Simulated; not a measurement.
Problem. Calculated with a radial shooting solver on a logarithmic mesh with Libxc functionals: non-relativistic Kohn-Sham, exchange-only LDA, spin-polarised, spherical densities, point nucleus; open shells are filled with parallel spins first (spin-orbit coupling, left out, can overturn this in heavy ions). Response by self-consistent Sternheimer equations with the Hartree and adiabatic exchange-only LDA kernel. For heavy and open-shell atoms this level of theory can miss by tens of per cent. Rank Mg, Si+, No2+, Hs+, In+ (NIST ground configurations) by static dipole polarisability, largest first.

Solution. Mg 77.81, Hs+ 61.48, In+ 27.27, Si+ 19.79, No2+ 8.045 bohr^3.

Run times: 5 timed runs behind this took 0.45 to 3.5 s of wall time each (median 1.9 s), on one thread (processor not recorded).
